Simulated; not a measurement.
Reaction (ligand exchange at a Mg–S bond): `C[O][Mg][SH]` + `O[SiH3]` → `C[O][Mg][O][SiH3]` + H₂S

Isolated molecules relaxed with PBE0-D4/def2-TZVP; ΔE leaves out vibrations. CBS: MP2 limit from def2 TZ/QZ plus the TZ coupled-cluster correction, frozen cores. This one scheme is used for every species. Functionals use def2-TZVPP. For Mg outer-core shells are correlated without core-valence functions, which leaves a few kJ/mol of doubt a bond. One conformer a species, not always the lowest.

```
            species  revPBE-D4 energy (Eh)
     `C[O][Mg][SH]`             -713.99718
          `O[SiH3]`             -367.11688
`C[O][Mg][O][SiH3]`             -681.78357
                H₂S             -399.33581
```

Q: Work out ΔE.

A: ΔE = (-681.78357) + (-399.33581) − (-713.99718) − (-367.11688) = -0.00532 Eh = -14.0 kJ/mol. CCSD(T)/CBS gives -25.9 kJ/mol.

Largest T1 diagnostic among the species: 0.011.

Leaving LDA and LC-ωPBE aside and taking each functional with its dispersion term where it has one, the values, not all of them listed here, spread over 13.5 kJ/mol, from CAM-B3LYP-D4 to HSE06-D4. At CCSD(T), def2-SVP lies −10.5 kJ/mol from the extrapolated value and def2-TZVPP +1.6 kJ/mol.

Wall times of runs on species here (3 to 11 atoms): revPBE-D4/def2-TZVPP single point (4 runs), 0.15 to 2.1 s each; PBE0-D4/def2-TZVP vibrational analysis (4 runs), 2.9 s to 2.2 min each. They ran on 2 to 4 threads of Arm Neoverse V1 (where recorded). Some hosts were shared, and the program was a development build.
